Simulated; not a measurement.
CH₇N₃W⁻, that is W(CH)(NH2)3 with one electron more, relaxed as a doublet with UKS PBE0-D4/def2-SVPD, starting from the PBE0-D4/def2-SVP geometry of the neutral singlet. Force threshold 0.02 eV/Å.

In the def2 sets W takes a core potential; there is no spin–orbit coupling. The highest occupied level of the relaxed charge -1 doublet lies above zero (up to 2.15 eV). By energy differences it is unbound by 0.51 eV (each at its own geometry, against the charge 0 singlet, at PBE0-D4/def2-TZVPD) and held by the finite basis.

Start:

```xyz
12

W    -0.002   -0.027   -0.021
C    -0.107   -1.394   -1.098
H    -0.173   -2.250   -1.772
N    -1.116    1.323   -0.906
H    -1.255    2.252   -0.512
H    -1.626    1.240   -1.778
N     1.918    0.371    0.007
H     2.663   -0.107   -0.487
H     2.304    1.135    0.559
N    -0.728   -0.728    1.660
H    -0.800   -0.154    2.499
H    -1.077   -1.660    1.850
```

Q: Estimate the energy that the relaxation releases and the steps that it takes.

A: 10.9 kJ/mol, in 5 steps; 24 s on 4 threads of Arm Neoverse V1 on a shared host. No frequencies were taken in this run, so the end may be a saddle point.

Q: Does the start keep its bonding and symmetry?

A: By distances, no bond broke or formed. The bond that changes most is W1–C2, from 1.74 to 1.77 Å (atoms count from 1). Point group C3v at the start, C3v at the end, both within 0.05 Å.

Q: Predict the relaxed structure.

A: 
```csv
atom,x (Å),y (Å),z (Å)
W1,0.003,0.044,0.035
C2,-0.104,-1.347,-1.061
H3,-0.170,-2.212,-1.742
N4,-1.136,1.332,-0.933
H5,-1.267,2.252,-0.531
H6,-1.631,1.207,-1.807
N7,1.951,0.363,-0.004
H8,2.664,-0.141,-0.515
H9,2.322,1.126,0.548
N10,-0.742,-0.755,1.679
H11,-0.810,-0.174,2.505
H12,-1.081,-1.696,1.826
```
Bond lengths: 3 × N–W 1.97 Å; 1 × C–W 1.77 Å; 6 × H–N 1.01 Å; 1 × C–H 1.10 Å.
